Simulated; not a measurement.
The numbers below are computed, except where a source is named.
K9+, configuration [He] 2s2 2p5 3p1 (not the ground configuration).

Code: a radial shooting solver on a logarithmic mesh with Libxc functionals. Model: Dirac Kohn-Sham, RPBE, spin-unpolarised, spherical densities, finite nucleus; open shells fill j = l - 1/2 first; Fermi nuclear charge, rms radius 3.4349 fm.

Energy parts (eV):
total: -15297.005
kinetic: 15417.655
electron-nucleus: -34063.591
Hartree: 4080.920
exchange-correlation: -731.989

Orbitals (lengths in bohr, moments of r in powers of bohr; <r^-3> diverges for s and p1/2; r(90%) holds 90 % of the orbital's charge):
| orbital | occ. | eigenvalue (eV) | <r^-3> | r(90%) | <r^2> | <r^4> |
|---|---|---|---|---|---|---|
| 1s1/2 | 2 | -3779.025 | - | 0.144 | 0.008806 | 0.0001997 |
| 2s1/2 | 2 | -576.1167 | - | 0.582 | 0.1665 | 0.04821 |
| 2p1/2 | 2 | -509.3303 | - | 0.548 | 0.1371 | 0.03805 |
| 2p3/2 | 3 | -506.1794 | 165.4 | 0.551 | 0.1387 | 0.03889 |
| 3s1/2 | 0 | -194.6876 | - | 1.46 | 1.147 | 1.947 |
| 3p1/2 | 1 | -175.6892 | - | 1.50 | 1.175 | 2.112 |
| 3p3/2 | 0 | -175.0964 | 31.10 | 1.50 | 1.183 | 2.141 |
| 3d3/2 | 0 | -148.7863 | 3.779 | 1.48 | 1.077 | 1.954 |
| 3d5/2 | 0 | -148.6979 | 3.754 | 1.48 | 1.079 | 1.960 |

The highest occupied level is 3p1/2 at -175.69 eV. The configuration is held as typed, so some empty levels lie below it. The electron density at the nucleus is 5182 e/bohr^3.

The run behind this needed 0.08 s (wall time) on one thread of Arm Neoverse N1. The host was shared, so the time is rough.
